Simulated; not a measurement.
A nudged elastic band was laid between two geometries of CH$_{8}$BNO (12 atoms, charge 0, multiplicity 1).

Computed with RKS PBE-D4/6-31G*.

```yaml
movable_images: 5
climbing_image: yes
spring: 5.0 eV/Å²
optimiser: quadratic models (default)
start_path: through a guess of the saddle point
force_threshold: 0.05 eV/Å
iteration_limit: 60
end_points: relaxed
```

Initial state:

```xyz
12
Properties=species:S:1:pos:R:3
B 0.258 0.190 0.353
O -0.977 -0.215 0.988
H -1.657 -0.338 0.303
H 1.260 -0.256 0.903
H 0.289 0.159 -0.877
N 0.410 1.849 0.692
H 1.329 2.177 0.365
C -0.684 2.679 0.135
H -1.627 2.234 0.485
H -0.619 3.733 0.451
H -0.641 2.610 -0.962
H 0.413 1.926 1.718
```

Final state:

```xyz
12
Properties=species:S:1:pos:R:3
B 0.652 0.519 -0.131
O -1.027 -0.155 2.154
H -1.644 -0.386 1.431
H 1.606 -0.101 0.257
H -0.197 0.046 -0.848
N 0.532 1.871 0.231
H 1.264 2.298 0.802
C -0.497 2.813 -0.198
H -1.227 2.279 -0.824
H -1.030 3.260 0.662
H -0.066 3.637 -0.796
H -0.612 0.666 1.815
```

(1) Which bonds break or form, and what moves?

(2) Give the energies along the band, and the barrier.

(3) What is the geometry of the highest image?

(4) What are the harmonic wavenumbers there?

## Answers

(1) Bonds broken: B1–O2, N6–H12. Bonds formed: O2–H12. CH8BNO becomes CH6BN + H2O.

(2) The forces met the threshold. The highest image is number 4 of 0 to 6, 0.96 eV above the first end and 0.28 eV above the last; the last end lies 0.69 eV above the first. A vibrational analysis at the climbing image gives one clearly imaginary mode, 805i cm⁻¹: a first-order saddle point. The orbitals stay closed-shell, which can raise the energy where a bond breaks towards radicals; this wasn't checked here.

```json
{"image": "0", "path coordinate (Å)": "0.00", "energy (eV)": "0.00", "B1–O2 (Å)": "1.45", "N6–H12 (Å)": "1.03", "O2–H12 (Å)": "2.66"}
{"image": "1", "path coordinate (Å)": "0.77", "energy (eV)": "0.03", "B1–O2 (Å)": "1.45", "N6–H12 (Å)": "1.03", "O2–H12 (Å)": "2.45"}
{"image": "2", "path coordinate (Å)": "1.54", "energy (eV)": "0.07", "B1–O2 (Å)": "1.45", "N6–H12 (Å)": "1.03", "O2–H12 (Å)": "2.33"}
{"image": "3", "path coordinate (Å)": "2.31", "energy (eV)": "0.14", "B1–O2 (Å)": "1.46", "N6–H12 (Å)": "1.04", "O2–H12 (Å)": "2.03"}
{"image": "4", "path coordinate (Å)": "3.08", "energy (eV)": "0.96", "B1–O2 (Å)": "1.67", "N6–H12 (Å)": "1.46", "O2–H12 (Å)": "1.15"}
{"image": "5", "path coordinate (Å)": "3.97", "energy (eV)": "0.75", "B1–O2 (Å)": "2.46", "N6–H12 (Å)": "2.16", "O2–H12 (Å)": "0.98"}
{"image": "6", "path coordinate (Å)": "4.86", "energy (eV)": "0.69", "B1–O2 (Å)": "2.91", "N6–H12 (Å)": "2.30", "O2–H12 (Å)": "0.98"}
```

(3) 
```xyz
12
Properties=species:S:1:pos:R:3:forces:R:3
B 0.402 0.384 0.231 0.00 0.01 -0.01
O -0.525 -0.224 1.474 0.01 -0.02 0.03
H -1.375 -0.539 1.099 0.00 0.01 -0.01
H 1.531 -0.020 0.393 0.00 0.00 0.00
H -0.150 0.130 -0.822 0.00 0.00 0.00
N 0.159 1.845 0.721 0.01 0.00 -0.01
H 0.980 2.269 1.163 0.00 0.00 0.00
C -0.527 2.809 -0.144 0.00 -0.01 0.01
H -1.435 2.339 -0.556 0.00 0.00 0.00
H -0.830 3.708 0.422 0.00 0.00 0.00
H 0.097 3.131 -1.000 0.00 0.00 0.00
H -0.575 0.916 1.574 -0.01 0.00 -0.01
```

(4) 805i, 131, 188, 327, 522, 601, 667, 738, 792, 825, 939, 987, 1084, 1125, 1139, 1144, 1187, 1382, 1435, 1473, 1497, 1552, 1889, 2485, 2570, 2962, 3025, 3066, 3450, 3641 cm⁻¹.

Time of the run: 3.4 min on 1 thread of Arm Neoverse V2, with other jobs on the host, peak memory 0.11 GiB.
